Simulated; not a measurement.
Cl₃HSn (`[Cl][SnH]([Cl])[Cl]`). The species carries charge 0 and has multiplicity 1. Sn takes the def2 core potential.

```xyz
5

Cl    0.8656    1.3099   -1.6038
Sn   -0.0695    0.0996    0.1139
Cl    1.5967   -1.1932    1.0316
Cl   -1.6168   -1.3278   -0.8127
H    -0.7759    1.1115    1.2709
```

Question: What are the harmonic wavenumbers in cm⁻¹ at PBE0-D4/def2-TZVP (finite differences of forces, unscaled)? (Estimate.)

Answer: Computed: 109, 109, 131, 380, 393, 393, 555, 555, 1999.

Question: Is this a minimum?

Answer: Yes, all 9 modes are real.

Question: Give the ideal-gas thermochemistry at 298.15 K and 1 bar (rigid rotor, harmonic oscillator; point group C3v, symmetry number 3).

Answer: Zero-point energy 27.6 kJ/mol; H(298) − E = 46.6 kJ/mol; entropy 345.6 J/(mol·K), of which translation 176.5, rotation 112.2, vibration 56.9; G(298) − E = -56.4 kJ/mol.

Question: And at 400, 500, 600, 800 and 1000 K?

Answer: 
```
T (K)  H − E (kJ/mol)  S (J/mol/K)  G − E (kJ/mol)
  400            55.7        371.6           -93.0
  500            65.0        392.4          -131.2
  600            74.6        410.0          -171.4
  800            94.4        438.4          -256.3
 1000           114.7        461.1          -346.3
```

Wall-clock times of runs on this molecule (5 atoms): PBE0-D4/def2-TZVP relaxation, 12 s; PBE0-D4/def2-TZVP vibrational analysis, 54 s. They ran on 4 threads of Arm Neoverse V2. The hosts were shared, so the times are rough. The program was a development build.
